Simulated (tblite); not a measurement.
Compound: C2H4AlClS2.
Atom-mapped SMILES: `[Cl:1][Al:2]1[S:3][CH2:4][CH2:5][S:6]1` (hydrogens: H7, H8 on C4; H9, H10 on C5)

Computed with GFN2-xTB (tblite), gas phase: L-BFGS steps from a force-field or distance-geometry start until the largest atomic force falls under 0.01 eV/Å.

Step 2: E = -504.6308 eV
```
atom  x, y, z in Å  |  force x, y, z in eV/Å
Cl1     3.5682    0.6272    0.2645    1.410   0.199  -0.063
Al2     1.7297    0.4205    0.9132   -1.809  -0.297  -0.441
S3      0.6371   -1.5527    0.8433    0.047   0.316   0.110
C4     -0.9078   -0.7634    0.2116    0.481   0.018  -0.315
C5     -0.6367    0.4328   -0.6862    0.134   0.245   1.071
S6      0.0812    1.8451    0.3042    0.190  -0.398  -0.017
H7     -1.5042   -0.4830    1.0604   -0.277   0.146   0.353
H8     -1.4332   -1.5161   -0.3615   -0.057  -0.302  -0.091
H9      0.0370    0.1959   -1.4852    0.348  -0.178  -0.427
H10    -1.5624    0.7983   -1.0870   -0.468   0.252  -0.179
```

Step 3: E = -504.6880 eV
```
atom  x, y, z in Å  |  force x, y, z in eV/Å
Cl1     3.6001    0.6304    0.2516   -0.044   0.040   0.427
Al2     1.6955    0.4190    0.9300   -0.115  -0.127  -0.885
S3      0.6398   -1.5544    0.8426   -0.023   0.198   0.120
C4     -0.9023   -0.7640    0.2092    0.105  -0.014  -0.043
C5     -0.6331    0.4386   -0.6760    0.041   0.115   0.312
S6      0.0814    1.8420    0.3023    0.106  -0.171   0.042
H7     -1.5088   -0.4808    1.0651   -0.068   0.026   0.077
H8     -1.4365   -1.5190   -0.3641    0.058  -0.151  -0.011
H9      0.0429    0.1929   -1.4926    0.040  -0.039  -0.043
H10    -1.5699    0.8000   -1.0909   -0.100   0.123   0.005
```

Step 4: E = -504.7121 eV
```
atom  x, y, z in Å  |  force x, y, z in eV/Å
Cl1     3.5972    0.6311    0.2613    0.136   0.058   0.355
Al2     1.6950    0.4160    0.9102   -0.190  -0.121  -0.757
S3      0.6389   -1.5495    0.8451   -0.008   0.101   0.119
C4     -0.9012   -0.7641    0.2088    0.013  -0.031   0.025
C5     -0.6331    0.4393   -0.6715    0.019   0.115   0.119
S6      0.0838    1.8390    0.3037    0.070  -0.082   0.041
H7     -1.5092   -0.4807    1.0658   -0.053   0.006   0.041
H8     -1.4347   -1.5215   -0.3638    0.069  -0.121  -0.003
H9      0.0427    0.1928   -1.4922   -0.011  -0.020   0.016
H10    -1.5705    0.8022   -1.0902   -0.043   0.096   0.044
```

Step 5: E = -504.7765 eV
```
atom  x, y, z in Å  |  force x, y, z in eV/Å
Cl1     3.5968    0.6363    0.3080    0.623   0.105   0.166
Al2     1.6838    0.4004    0.8142   -0.110  -0.069  -0.294
S3      0.6353   -1.5301    0.8585   -0.015  -0.330   0.106
C4     -0.8995   -0.7661    0.2102   -0.226  -0.012   0.118
C5     -0.6334    0.4452   -0.6569   -0.117  -0.030  -0.355
S6      0.0942    1.8280    0.3103   -0.148   0.343   0.003
H7     -1.5115   -0.4809    1.0679   -0.047  -0.056  -0.041
H8     -1.4248   -1.5336   -0.3626    0.086   0.002   0.031
H9      0.0404    0.1922   -1.4880   -0.130   0.026   0.127
H10    -1.5723    0.8132   -1.0843    0.085   0.021   0.140
```

**Question.** Estimate the geometry and energy of step 6. (The exact step hangs on the optimiser's Hessian estimate; all steps are aligned on step 5, rigid shifts and turns removed.)

**Answer.** E = -504.7989 eV, largest force 0.616 eV/Å
```
atom  x, y, z in Å  |  force x, y, z in eV/Å
Cl1     3.6066    0.6404    0.3320    0.590   0.096   0.149
Al2     1.6774    0.3922    0.7657    0.124  -0.027  -0.162
S3      0.6332   -1.5267    0.8663   -0.051  -0.421   0.077
C4     -0.9015   -0.7669    0.2118   -0.215   0.004   0.103
C5     -0.6354    0.4473   -0.6542   -0.133  -0.081  -0.327
S6      0.0963    1.8285    0.3131   -0.224   0.425  -0.041
H7     -1.5139   -0.4817    1.0687   -0.069  -0.066  -0.044
H8     -1.4191   -1.5393   -0.3616    0.058   0.032   0.031
H9      0.0377    0.1921   -1.4848   -0.129   0.024   0.095
H10    -1.5724    0.8188   -1.0798    0.048   0.013   0.120
```

The energy changes by -0.0224 eV. The first-order estimate −F·Δx gives -0.0276 eV and the mean of the old and new forces, exact on a quadratic surface, -0.0225 eV. The step makes an angle of 63° with the force vector and moves no atom by more than 0.050 Å.

What follows is the cost of the whole relaxation. Time: 0.4 s of wall time. Hardware: one thread of an Arm Neoverse V1, no GPU, shared host with 64 logical CPUs at a one-minute load of 32.
